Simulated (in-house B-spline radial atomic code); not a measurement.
RPA and G0W0 for Fm⁷⁺, [Rn] 5f7, highest spin, as one setting changes: the highest l of the empty states. Start: PBE0. A dash marks a level of low quasi-particle weight. Computed with a B-spline radial code for spherical atoms: all electrons, scalar-relativistic (spin-free one-electron X2C), finite nucleus, each spin shell either full or empty, empty states to the listed l with an (l + 1/2)⁻⁴ tail; G0W0 by contour deformation at full frequency.

Without the two-electron picture change, the correlation of inner shells comes somewhat too large for so heavy an element.

| highest l of the empty states | RPA summed (Eh) | RPA extrapolated (Eh) | G0W0 level (eV) |
| --- | --- | --- | --- |
| 5 | -7.3712 | -8.8259 | 5f up -121.03 |
| 6 | -7.9122 | -8.8413 | 5f up -121.19 |
| 7 | ? | ? | ? |
| 8 | ? | ? | ? |
| 9 | -8.4747 | -8.7455 | 5f up -121.15 |
| 10 | -8.5368 | -8.7252 | 5f up -121.14 |
| 11 | -8.5767 | -8.7107 | 5f up -121.13 |

(1) What belongs in the row for 8?

(2) What belongs in the row for 7?

## Answers

(1) RPA summed (Eh): -8.3744; RPA extrapolated (Eh): -8.7752; G0W0 level (eV): 5f up -121.17.

(2) RPA summed (Eh): -8.2055; RPA extrapolated (Eh): -8.8049; G0W0 level (eV): 5f up -121.15.

Cost: 7 timed runs behind this took 5.4 to 10 s of wall time each (median 7.8 s), on one thread of AMD EPYC 7R43 (Zen 3). The hosts were shared with other jobs.
